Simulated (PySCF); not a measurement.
An unknown is described by computed data only.

Elements present: C, H and O. Monoisotopic mass: 136.0524 u.

* Rotational structure: rotational constants A, B, C: 3.558, 0.851, 0.690 GHz [GFN2-xTB]
* 13C NMR: chemical shifts (computed TMS as zero) by class: 173.2 (1 C), 138.9 (1 C), 136.8 (2 C), 134.8 (1 C), 133.5 (2 C), 54.0 (1 C) ppm [GIAO PBE0/pcSseg-1]
* 1H NMR: chemical shifts (computed TMS as zero) by class: 8.54 (2 H), 7.81 (1 H), 7.75 (2 H), 4.13 (3 H) ppm [GIAO PBE0/pcSseg-1]
* Dipole: 1.93 D [PBE0/pcSseg-1]
* NMR, other nuclei: isotropic shieldings of nuclei other than C and H, by class: -81 (1 O), 158 (1 O) ppm [GIAO PBE0/pcSseg-1]

Electronic properties: PySCF, gas phase, density fitting. Levels stand in brackets. One conformer (not necessarily the lowest) at the GFN2-xTB geometry, without solvent, vibrations or thermal averaging. NMR values are class means; diastereotopic atoms form classes of their own.

Problem. Which formula fits the mass and the elements?

Solution. C8H8O2 (calculated 136.0524). No other formula that holds each of these elements comes within 0.0003 u with a fitting electron parity and a possible valence count.

Problem. What is the compound? Reason from the data.

Solution. Numbering: `[CH3:1][O:2][C:3](=[O:4])[c:5]1[cH:6][cH:7][cH:8][cH:9][cH:10]1`. Its formula, C8H8O2, gives 5 degrees of unsaturation: 1 ring and 4 π bonds in the structure found (Kekulé form). 8 carbons fall into 6 classes; from least to most shielded: ester carbonyl carbon [C3] (173.2 ppm), aromatic CH carbon [C8] (138.9 ppm), aromatic CH carbon [C6/C10] (136.8 ppm, 2 C), substituted aromatic carbon [C5] (134.8 ppm), aromatic CH carbon [C7/C9] (133.5 ppm, 2 C), methoxy carbon [C1] (54.0 ppm). Hydrogen classes from least to most shielded: 2 H on the ortho carbons, C6/C10 (8.54 ppm), 1 H on the para carbon, C8 (7.81 ppm), 2 H on the meta carbons, C7/C9 (7.75 ppm), 3 H on a methoxy carbon, C1 (4.13 ppm). The other shieldings belong to: -81 ppm, ester carbonyl oxygen [O4]; 158 ppm, ester single-bonded oxygen [O2]. The optimised geometry has point group Cs and is an asymmetric top. Structure: `COC(=O)c1ccccc1`. Computed isomers that give other values at the same levels: `COc1ccc(C=O)cc1` (13C chemical shifts (computed TMS as zero) by class: 193.6 (1 C), 171.4 (1 C), 138.6 (2 C), 133.9 (1 C), 118.2 (2 C), 56.3 (1 C) ppm); `CC#CC#CC(=O)OCC` (13C chemical shifts (computed TMS as zero) by class: 159.8 (1 C), 90.2 (1 C), 79.5 (1 C), 71.7 (1 C), 70.6 (1 C), 63.2 (1 C), 16.5 (1 C), 5.6 (1 C) ppm); `c1ccc2c(c1)OCCO2` (13C chemical shifts (computed TMS as zero) by class: 150.2 (2 C), 126.5 (2 C), 123.5 (2 C), 67.3 (2 C) ppm). The assignments are read from this structure; whether some other isomer fits the data as well wasn't checked.

The values belong to the conformer `[CH3:1][O:2][C:3](=[O:4])[c:5]1[cH:6][cH:7][cH:8][cH:9][cH:10]1`: C1–O2–C3–O4 0°, O2–C3–C5–C6 180°.

Run times: 4 timed runs behind this (PBE0/pcSseg-1 NMR shielding; inputs of 18 atoms) took 30 s to 2.5 min of wall time each, on one thread of Intel Xeon at 2.5 GHz (where recorded). Some hosts were shared with other jobs, which can slow a run.
